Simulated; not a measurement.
Molecule: CF2, net charge 0, triplet state. 
Coordinates optimised at B3LYP-D3(BJ)/def2-TZVP:
```
C
F 1 1.3178
F 1 1.3178 2 119.61
```
Charge 0, spin multiplicity 3.

Basis-set convergence of Hartree-Fock and MP2 correlation energies (hartree) with the program. Correlated levels leave the core frozen; radicals and triplets are spin-unrestricted; no spin-orbit term is included. No relativistic terms.

```tsv
basis	functions	E(HF)	E(corr, MP2)
aug-cc-pVDZ	69	-236.64015	-0.48816
aug-cc-pVTZ	138	…	…
```

Task: Some entries are withheld; supply them.

Result: 
- aug-cc-pVTZ, E(HF): -236.70684
- aug-cc-pVTZ, E(corr, MP2): -0.61410
